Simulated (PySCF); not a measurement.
PySCF job for Al2(mu-F)2(H)4 (Al2F2H4), SMILES [F][AlH2].[F][AlH2] (of the two monomers; the molecule is their bridged dimer), neutral, multiplicity 1, PBE/def2-TZVP. Geometry: ωB97X-D3(BJ)/def2-SVP. The isomer is the one that the SMILES or the coordinates give; other isomers of the formula were not compared.

```python
import numpy as np
from pyscf import gto, scf, dft, lo
from pyscf.data import radii
from pyscf.prop.polarizability import rks as pol

mol = gto.M(
    atom='''
    Al    0.00000000    0.00000000   -1.41436927
    Al   -0.00000000   -0.00000000    1.41436927
    F    -0.00000000    1.18869575    0.00000000
    H    -1.41651568   -0.00000000   -2.09954840
    H     1.41651568   -0.00000000   -2.09954840
    F     0.00000000   -1.18869575   -0.00000000
    H    -1.41651568    0.00000000    2.09954840
    H     1.41651568    0.00000000    2.09954840
    ''',
    basis='def2-TZVP',
    charge=0,
    spin=0,
    symmetry=True,
    max_memory=1600,
    verbose=4,
)
mf = dft.RKS(mol, xc='pbe').density_fit(auxbasis='def2-universal-jkfit')
mf.grids.level = 3
mf.conv_tol = 1e-10
mf.max_cycle = 100
mf.kernel()
mf.analyze()

# [left out here: the lines that compute and print the populations, bond orders and multipoles]
```

Program output:

```
PySCF version 2.14.0

[INPUT] verbose = 4
[INPUT] num. atoms = 8
[INPUT] num. electrons = 48
[INPUT] charge = 0
[INPUT] spin (= nelec alpha-beta = 2S) = 0
[INPUT] symmetry True subgroup None
[INPUT] Mole.unit = angstrom
[INPUT] Symbol           X                Y                Z      unit          X                Y                Z       unit  Magmom
[INPUT]  1 Al     0.000000000000   0.000000000000  -1.414369270000 AA    0.000000000000   0.000000000000  -2.672770559301 Bohr   0.0
[INPUT]  2 Al     0.000000000000   0.000000000000   1.414369270000 AA    0.000000000000   0.000000000000   2.672770559301 Bohr   0.0
[INPUT]  3 F      0.000000000000   1.188695750000   0.000000000000 AA    0.000000000000   2.246309412934   0.000000000000 Bohr   0.0
[INPUT]  4 H     -1.416515680000   0.000000000000  -2.099548400000 AA   -2.676826686352   0.000000000000  -3.967571461269 Bohr   0.0
[INPUT]  5 H      1.416515680000   0.000000000000  -2.099548400000 AA    2.676826686352   0.000000000000  -3.967571461269 Bohr   0.0
[INPUT]  6 F      0.000000000000  -1.188695750000   0.000000000000 AA    0.000000000000  -2.246309412934   0.000000000000 Bohr   0.0
[INPUT]  7 H     -1.416515680000   0.000000000000   2.099548400000 AA   -2.676826686352   0.000000000000   3.967571461269 Bohr   0.0
[INPUT]  8 H      1.416515680000   0.000000000000   2.099548400000 AA    2.676826686352   0.000000000000   3.967571461269 Bohr   0.0

nuclear repulsion = 222.893148847154
point group symmetry = D2h
symmetry origin: [0. 0. 0.]
symmetry axis x: [1. 0. 0.]
symmetry axis y: [ 0. -1.  0.]
symmetry axis z: [ 0.  0. -1.]
num. orbitals of irrep Ag = 35
num. orbitals of irrep B1g = 11
num. orbitals of irrep B2g = 17
num. orbitals of irrep B3g = 17
num. orbitals of irrep Au = 7
num. orbitals of irrep B1u = 28
num. orbitals of irrep B2u = 24
num. orbitals of irrep B3u = 21
number of shells = 64
number of NR pGTOs = 250
number of NR cGTOs = 160
basis = def2-TZVP
ecp = {}


[settings echo left out]
init E= -686.66803240982
HOMO (B3u) = -0.317419084258911  LUMO (B2u) = -0.0749373865616221  gap/eV = 6.59826
cycle= 1 E= -686.662577954648  delta_E= 0.00545  |g|= 0.75  |ddm|= 2.24
HOMO (B3u) = -0.236555429938938  LUMO (B2u) = -0.0499512854629458  gap/eV = 5.07776
cycle= 2 E= -686.436332806026  delta_E= 0.226  |g|= 1.47  |ddm|= 0.928
HOMO (B3u) = -0.25918602187433  LUMO (B2u) = -0.0572066754873646  gap/eV = 5.49614
cycle= 3 E= -686.746182199  delta_E= -0.31  |g|= 0.101  |ddm|= 0.609
HOMO (B3u) = -0.267638201220242  LUMO (B2u) = -0.055318093176048  gap/eV = 5.77752
cycle= 4 E= -686.748716921769  delta_E= -0.00253  |g|= 0.0211  |ddm|= 0.113
HOMO (B3u) = -0.269218822474933  LUMO (B2u) = -0.0568426812869731  gap/eV = 5.77905
cycle= 5 E= -686.748793566374  delta_E= -7.66e-05  |g|= 0.00435  |ddm|= 0.0215
HOMO (B3u) = -0.268494554643274  LUMO (B2u) = -0.0565828167995477  gap/eV = 5.76641
cycle= 6 E= -686.748798018062  delta_E= -4.45e-06  |g|= 0.000514  |ddm|= 0.00347
HOMO (B3u) = -0.268470658721739  LUMO (B2u) = -0.0565590294675147  gap/eV = 5.76641
cycle= 7 E= -686.748798062385  delta_E= -4.43e-08  |g|= 6.26e-05  |ddm|= 0.00036
HOMO (B3u) = -0.26847989233584  LUMO (B2u) = -0.0565664238472436  gap/eV = 5.76646
cycle= 8 E= -686.748798063222  delta_E= -8.37e-10  |g|= 9.27e-06  |ddm|= 7.22e-05
HOMO (B3u) = -0.268479770769817  LUMO (B2u) = -0.0565668255428591  gap/eV = 5.76644
cycle= 9 E= -686.748798063246  delta_E= -2.41e-11  |g|= 2.55e-06  |ddm|= 1.18e-05
HOMO (B3u) = -0.268479404365341  LUMO (B2u) = -0.0565664735159075  gap/eV = 5.76644
Extra cycle  E= -686.748798063243  delta_E= 3.18e-12  |g|= 4.89e-06  |ddm|= 4.48e-06
converged SCF energy = -686.748798063243
**** SCF Summaries ****
Total Energy =                        -686.748798063243044
Nuclear Repulsion Energy =             222.893148847154265
One-electron Energy =                -1399.645776175412948
Two-electron Energy =                  490.003829265015668
Two-electron Coulomb Energy =          549.351365878230126
DFT Exchange-Correlation Energy =      -59.347536613214459
HOMO-LUMO gap [eV] =                     5.766444563973511
Wave-function symmetry = Ag
occupancy for each irrep:     Ag  B1g  B2g  B3g   Au  B1u  B2u  B3u
                               7    1    2    2    0    5    4    3
**** MO energy ****
MO #1 (Ag #1), energy= -55.397933246083 occ= 2
MO #2 (B1u #1), energy= -55.3979322607939 occ= 2
MO #3 (Ag #2), energy= -24.2883391424192 occ= 2
MO #4 (B2u #1), energy= -24.2883385105397 occ= 2
MO #5 (Ag #3), energy= -3.95621597133019 occ= 2
MO #6 (B1u #2), energy= -3.95619453364579 occ= 2
MO #7 (B2u #2), energy= -2.56215099790772 occ= 2
MO #8 (B3g #1), energy= -2.56210368284036 occ= 2
MO #9 (Ag #4), energy= -2.55897505229869 occ= 2
MO #10 (B1u #3), energy= -2.55864112805205 occ= 2
MO #11 (B3u #1), energy= -2.55335974145436 occ= 2
MO #12 (B2g #1), energy= -2.55333656411646 occ= 2
MO #13 (Ag #5), energy= -1.12565718593282 occ= 2
MO #14 (B2u #3), energy= -1.10232978286396 occ= 2
[...]
MO #145 (Au #7), energy= 8.24178589711756 occ= 0
MO #146 (B2g #16), energy= 8.28393557433161 occ= 0
MO #147 (B3u #20), energy= 8.30299272190738 occ= 0
MO #148 (B2u #22), energy= 8.3096990302467 occ= 0
MO #149 (Ag #32), energy= 8.42565316775863 occ= 0
MO #150 (B3g #16), energy= 8.4426431282246 occ= 0
MO #151 (Ag #33), energy= 8.61052915076301 occ= 0
MO #152 (B1u #27), energy= 8.72964707969101 occ= 0
MO #153 (B2g #17), energy= 9.05915866933859 occ= 0
MO #154 (B3u #21), energy= 9.08176703422928 occ= 0
MO #155 (B2u #23), energy= 9.10458982059895 occ= 0
MO #156 (Ag #34), energy= 9.16148716668372 occ= 0
MO #157 (B3g #17), energy= 9.19084058289235 occ= 0
MO #158 (B1u #28), energy= 9.40871340120062 occ= 0
MO #159 (Ag #35), energy= 56.4024594419169 occ= 0
MO #160 (B2u #24), energy= 56.4053494698448 occ= 0
 ** Mulliken pop on meta-lowdin orthogonal AOs  **
 ** Mulliken pop  **
pop of  0 Al 1s           1.99997
pop of  0 Al 2s           1.99947
pop of  0 Al 3s           0.90230
pop of  0 Al 4s           0.00479
pop of  0 Al 5s           0.00017
pop of  0 Al 2px          1.99976
pop of  0 Al 2py          1.99970
pop of  0 Al 2pz          1.99972
pop of  0 Al 3px          0.79059
pop of  0 Al 3py          0.15854
pop of  0 Al 3pz          0.34836
pop of  0 Al 4px          0.01034
pop of  0 Al 4py          0.00439
pop of  0 Al 4pz          0.00740
pop of  0 Al 5px          0.00093
pop of  0 Al 5py          0.00016
pop of  0 Al 5pz          0.00051
pop of  0 Al 6px          0.00026
pop of  0 Al 6py          0.00029
pop of  0 Al 6pz          0.00026
pop of  0 Al 3dxy         0.00356
pop of  0 Al 3dyz         0.00473
pop of  0 Al 3dz^2        0.00586
pop of  0 Al 3dxz         0.00864
pop of  0 Al 3dx2-y2      0.00557
pop of  0 Al 4dxy         0.00003
pop of  0 Al 4dyz         0.00190
pop of  0 Al 4dz^2        0.00045
pop of  0 Al 4dxz         0.00184
pop of  0 Al 4dx2-y2      0.00146
pop of  0 Al 4f-3         0.00004
pop of  0 Al 4f-2         0.00044
pop of  0 Al 4f-1         0.00039
pop of  0 Al 4f+0         0.00115
pop of  0 Al 4f+1         0.00063
pop of  0 Al 4f+2         0.00074
pop of  0 Al 4f+3         0.00006
pop of  1 Al 1s           1.99997
pop of  1 Al 2s           1.99947
pop of  1 Al 3s           0.90230
pop of  1 Al 4s           0.00479
pop of  1 Al 5s           0.00017
pop of  1 Al 2px          1.99976
pop of  1 Al 2py          1.99970
pop of  1 Al 2pz          1.99972
pop of  1 Al 3px          0.79059
pop of  1 Al 3py          0.15854
pop of  1 Al 3pz          0.34836
pop of  1 Al 4px          0.01034
pop of  1 Al 4py          0.00439
pop of  1 Al 4pz          0.00740
pop of  1 Al 5px          0.00093
pop of  1 Al 5py          0.00016
pop of  1 Al 5pz          0.00051
pop of  1 Al 6px          0.00026
pop of  1 Al 6py          0.00029
pop of  1 Al 6pz          0.00026
pop of  1 Al 3dxy         0.00356
pop of  1 Al 3dyz         0.00473
pop of  1 Al 3dz^2        0.00586
pop of  1 Al 3dxz         0.00864
pop of  1 Al 3dx2-y2      0.00557
pop of  1 Al 4dxy         0.00003
pop of  1 Al 4dyz         0.00190
pop of  1 Al 4dz^2        0.00045
pop of  1 Al 4dxz         0.00184
pop of  1 Al 4dx2-y2      0.00146
pop of  1 Al 4f-3         0.00004
pop of  1 Al 4f-2         0.00044
pop of  1 Al 4f-1         0.00039
pop of  1 Al 4f+0         0.00115
pop of  1 Al 4f+1         0.00063
pop of  1 Al 4f+2         0.00074
pop of  1 Al 4f+3         0.00006
pop of  2 F 1s            1.99995
pop of  2 F 2s            1.81242
pop of  2 F 3s            0.00123
pop of  2 F 4s            0.00007
pop of  2 F 5s            0.00004
pop of  2 F 2px           1.93853
pop of  2 F 2py           1.89802
pop of  2 F 2pz           1.79944
pop of  2 F 3px           0.00168
pop of  2 F 3py           0.00142
pop of  2 F 3pz           0.00091
pop of  2 F 4px           0.00010
pop of  2 F 4py           0.00043
pop of  2 F 4pz           0.00048
pop of  2 F 3dxy          0.00093
pop of  2 F 3dyz          0.00171
pop of  2 F 3dz^2         0.00027
pop of  2 F 3dxz          0.00000
pop of  2 F 3dx2-y2       0.00134
pop of  2 F 4dxy          0.00015
pop of  2 F 4dyz          0.00035
pop of  2 F 4dz^2         0.00005
pop of  2 F 4dxz          0.00001
pop of  2 F 4dx2-y2       0.00028
pop of  2 F 4f-3          0.00001
pop of  2 F 4f-2          0.00000
pop of  2 F 4f-1          0.00003
pop of  2 F 4f+0          0.00002
pop of  2 F 4f+1          0.00002
pop of  2 F 4f+2          0.00001
pop of  2 F 4f+3          0.00001
pop of  3 H 1s            1.13185
pop of  3 H 2s            0.00143
pop of  3 H 3s            0.00072
pop of  3 H 2px           0.00268
pop of  3 H 2py           0.00005
pop of  3 H 2pz           0.00060
pop of  4 H 1s            1.13185
pop of  4 H 2s            0.00143
pop of  4 H 3s            0.00072
pop of  4 H 2px           0.00268
pop of  4 H 2py           0.00005
pop of  4 H 2pz           0.00060
pop of  5 F 1s            1.99995
pop of  5 F 2s            1.81242
pop of  5 F 3s            0.00123
pop of  5 F 4s            0.00007
pop of  5 F 5s            0.00004
pop of  5 F 2px           1.93853
pop of  5 F 2py           1.89802
pop of  5 F 2pz           1.79944
pop of  5 F 3px           0.00168
pop of  5 F 3py           0.00142
pop of  5 F 3pz           0.00091
pop of  5 F 4px           0.00010
pop of  5 F 4py           0.00043
pop of  5 F 4pz           0.00048
pop of  5 F 3dxy          0.00093
pop of  5 F 3dyz          0.00171
pop of  5 F 3dz^2         0.00027
pop of  5 F 3dxz          0.00000
pop of  5 F 3dx2-y2       0.00134
pop of  5 F 4dxy          0.00015
pop of  5 F 4dyz          0.00035
pop of  5 F 4dz^2         0.00005
pop of  5 F 4dxz          0.00001
pop of  5 F 4dx2-y2       0.00028
pop of  5 F 4f-3          0.00001
pop of  5 F 4f-2          0.00000
pop of  5 F 4f-1          0.00003
pop of  5 F 4f+0          0.00002
pop of  5 F 4f+1          0.00002
pop of  5 F 4f+2          0.00001
pop of  5 F 4f+3          0.00001
pop of  6 H 1s            1.13185
pop of  6 H 2s            0.00143
pop of  6 H 3s            0.00072
pop of  6 H 2px           0.00268
pop of  6 H 2py           0.00005
pop of  6 H 2pz           0.00060
pop of  7 H 1s            1.13185
pop of  7 H 2s            0.00143
pop of  7 H 3s            0.00072
pop of  7 H 2px           0.00268
pop of  7 H 2py           0.00005
pop of  7 H 2pz           0.00060
 [note: PySCF takes these on meta-Lowdin orbitals]
 ** Mulliken atomic charges  **
charge of    0Al =      0.73457
charge of    1Al =      0.73457
charge of    2F =     -0.45993
charge of    3H =     -0.13732
charge of    4H =     -0.13732
charge of    5F =     -0.45993
charge of    6H =     -0.13732
charge of    7H =     -0.13732
Dipole moment(X, Y, Z, Debye):  0.00000, -0.00000, -0.00000
Mulliken charges [ 0.4344  0.4344 -0.2526 -0.0909 -0.0909 -0.2526 -0.0909 -0.0909] spin [0. 0. 0. 0. 0. 0. 0. 0.]
lowdin charges [ 0.0418  0.0418  0.1678 -0.1048 -0.1048  0.1678 -0.1048 -0.1048] spin [0. 0. 0. 0. 0. 0. 0. 0.]
meta_lowdin charges [ 0.7346  0.7346 -0.4599 -0.1373 -0.1373 -0.4599 -0.1373 -0.1373] spin [0. 0. 0. 0. 0. 0. 0. 0.]
IAO charges [ 0.898   0.898  -0.4962 -0.2009 -0.2009 -0.4962 -0.2009 -0.2009] spin [0. 0. 0. 0. 0. 0. 0. 0.]
bond order Al1-Al2: Mayer 0.046, Wiberg (Lowdin) 0.274
bond order Al1-F3: Mayer 0.597, Wiberg (Lowdin) 1.021
bond order Al2-F3: Mayer 0.597, Wiberg (Lowdin) 1.021
bond order Al1-H4: Mayer 0.945, Wiberg (Lowdin) 0.941
bond order Al1-H5: Mayer 0.945, Wiberg (Lowdin) 0.941
bond order Al1-F6: Mayer 0.597, Wiberg (Lowdin) 1.021
bond order Al2-F6: Mayer 0.597, Wiberg (Lowdin) 1.021
bond order Al2-H7: Mayer 0.945, Wiberg (Lowdin) 0.941
bond order Al2-H8: Mayer 0.945, Wiberg (Lowdin) 0.941
dipole / D [ 0. -0. -0.] traceless quadrupole (Buckingham) / D A [[-5.1553 -0.      0.    ]
 [-0.      4.7896  0.    ]
 [ 0.      0.      0.3657]]
ESP charges [ 0.6941  0.6941 -0.2501 -0.222  -0.222  -0.2501 -0.222  -0.222 ]
Isotropic polarizability 52.3993938657
Polarizability anisotropy 12.1251314501
```

The calculation finished and met its thresholds.
